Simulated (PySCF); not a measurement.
`C=Cc1ccc[p-]1`: 4 charge schemes on one density

C6H6P (charge -1).
Z-matrix (Å and degrees, GFN2-xTB geometry), rows numbered from 1:
```
C 
C   1  1.3358
C   2  1.4308  1  127.06
C   3  1.3979  2  122.78  1  -179.99
C   4  1.3867  3  113.47  2   180.00
C   5  1.3854  4  112.48  3    -0.00
P   6  1.7362  5  113.33  4     0.01
H   1  1.0776  2  120.45  3    -0.01
H   1  1.0812  2  122.48  3  -179.99
H   2  1.0917  1  118.41  3   180.00
H   4  1.0853  3  122.57  2    -0.00
H   5  1.0855  4  124.11  3  -180.00
H   6  1.0830  5  124.27  4   179.99
```

Density: PBE0/pcSseg-1 (PySCF); schemes: Mulliken, IAO, Hirshfeld and ESP-fitted. Geometry: GFN2-xTB, one conformer, isolated ion. The pcSseg-1 basis has no diffuse functions, a weakness for an anion.

**Question.** Which atoms carry the highest charge in the Mulliken, IAO, Hirshfeld and ESP-fitted schemes?

**Answer.** The schemes don't all agree: Mulliken P7 (+0.149); IAO H8 (+0.132); Hirshfeld H10 (+0.018); ESP-fitted H8 (+0.180).

**Question.** At which atom do the 4 schemes differ most?

**Answer.** At P7: from -0.479 (ESP-fitted) to +0.149 e (Mulliken), 0.628 e apart.

**Question.** Which atoms carry the lowest charge in the Mulliken, IAO, Hirshfeld and ESP-fitted schemes?

**Answer.** The schemes don't all agree: Mulliken C3 (-0.422); IAO C6 (-0.440); Hirshfeld C6 (-0.192); ESP-fitted C1 (-0.525).

**Question.** Tabulate the Mulliken, IAO, Hirshfeld and ESP-fitted charges.

**Answer.** In e:

```csv
atom,environment,Mulliken,IAO,Hirshfeld,ESP-fitted
C1,terminal =CH2 carbon,-0.209,-0.415,-0.187,-0.525
C2,alkene CH carbon,-0.134,-0.110,-0.072,-0.158
C3,substituted aromatic carbon,-0.422,-0.279,-0.127,+0.175
C4,aromatic CH carbon,-0.122,-0.227,-0.132,-0.274
C5,aromatic CH carbon,-0.098,-0.241,-0.146,-0.375
C6,aromatic CH carbon,-0.417,-0.440,-0.192,-0.129
P7,phosphorus bonded to 2 C,+0.149,+0.038,-0.181,-0.479
H8,vinylic hydrogen,+0.091,+0.132,+0.010,+0.180
H9,vinylic hydrogen,+0.057,+0.111,+0.005,+0.133
H10,vinylic hydrogen,+0.043,+0.110,+0.018,+0.109
H11,aromatic hydrogen,+0.006,+0.102,+0.005,+0.103
H12,aromatic hydrogen,+0.013,+0.103,+0.002,+0.136
H13,aromatic hydrogen,+0.042,+0.114,-0.002,+0.102
```

Mean size of the charges over all atoms: ESP-fitted 0.221 e, IAO 0.186 e, Mulliken 0.139 e, Hirshfeld 0.083 e. Each set sums to the total charge, -1, to within 0.001 e. The Mulliken scheme counts on each atom the diagonal of the density matrix times the overlap matrix over that atom's basis functions. The IAO scheme projects the occupied orbitals on a minimal set of polarised atomic orbitals and counts the electrons in each atom's part of it.

**Question.** How closely do the schemes follow one another over all atoms?

**Answer.** Correlation coefficient and root-mean-square difference: Mulliken with IAO 0.87, 0.104 e; IAO with Hirshfeld 0.85, 0.145 e; Hirshfeld with ESP-fitted 0.81, 0.190 e; Mulliken with Hirshfeld 0.59, 0.143 e; IAO with ESP-fitted 0.57, 0.216 e; Mulliken with ESP-fitted 0.12, 0.288 e.

**Question.** How many electrons does the ESP-fitted scheme count on C2?

**Answer.** Z − q = 6 − (-0.158) = 6.158.

The run behind these numbers computed NMR shieldings as well. The run took 19 s of wall time on an Intel Xeon Platinum 8488C with one thread (shared host), and the process peaked at 0.72 GiB of memory.
